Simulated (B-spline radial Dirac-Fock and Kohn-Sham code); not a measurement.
**Core and valence levels of Ra³⁴⁺**

System: the Ra³⁴⁺ ion, configuration [Kr] 4d10 4f8; nuclear rms radius 5.7211 fm (A = 226).

Input file task.json (cfg lists n, l and occupation; rrms is the nuclear radius in fm):

```json
{"items": [{
  "Z": 88,
  "q": 34,
  "cfg": [[1, 0, 2], [2, 0, 2], [2, 1, 6], [3, 0, 2], [3, 1, 6], [3, 2, 10], [4, 0, 2], [4, 1, 6], [4, 2, 10], [4, 3, 8]],
  "A": 226,
  "rrms": 5.7211,
  "do": ["binding"]
}]}
```

Command: `python xray_run.py task.json out`

Calculated with an atomic code on a B-spline grid, using Dirac-Fock energy differences between relaxed states, corrected for Breit and QED terms. The model has no electron correlation. Energies are counted from the vacuum level.

All terms are in eV, carry their sign (relaxation lowers the binding energy) and add up to the binding energy; ⟨r⟩ is the mean radius of the orbital in the initial state.

```
  subshell  −ε (Koopmans)  relaxation    Breit      QED  binding energy  ⟨r⟩ (bohr)
    K (1s)       105852.0      -79.50  -411.23  -218.81        105142.4       0.015
   L1 (2s)        20586.8      -39.96   -50.39   -35.22         20461.3       0.060
L2 (2p1/2)        19838.9      -45.30   -83.05    -2.08         19708.5       0.049
L3 (2p3/2)        16758.3      -40.19   -46.17    -4.40         16667.6       0.059
   M1 (3s)         6063.7      -15.96   -10.25    -8.36          6029.2       0.157
M2 (3p1/2)         5726.9      -17.23   -17.02    -0.76          5691.9       0.148
M3 (3p3/2)         5013.1      -14.90    -9.00    -1.20          4988.0       0.165
M4 (3d3/2)         4478.0      -17.86    -7.73     0.56          4452.9       0.143
M5 (3d5/2)         4331.1      -17.04    -5.23     0.18          4309.0       0.148
   N1 (4s)         2334.9       -3.24    -2.80    -2.36          2326.5       0.334
N2 (4p1/2)         2183.2       -3.38    -4.53    -0.20          2175.1       0.332
N3 (4p3/2)         1984.0       -2.68    -2.29    -0.33          1978.8       0.361
N4 (4d3/2)         1739.0       -2.94    -1.78     0.14          1734.4       0.355
N5 (4d5/2)         1700.2       -2.70    -1.12     0.04          1696.4       0.364
 N6,7 (4f)         1393.1       -3.22    -0.24     0.10          1389.7       0.346
```

For the deepest level, K (1s), the Breit terms make up -0.391 % of the binding energy, QED -0.208 % and orbital relaxation -0.076 %.

Spin-orbit splittings: 2p 3040.9 eV, 3p 703.9 eV, 3d 143.9 eV, 4p 196.3 eV, 4d 38.02 eV.

Going to the tabulated ground configuration of the next ion removes an electron from N6,7 (4f), computed at 1389.7 eV. NIST lists 1390 ± 70 eV as the ionisation energy of this species (theoretical), +0.30 eV from the computed value, within the stated uncertainty.
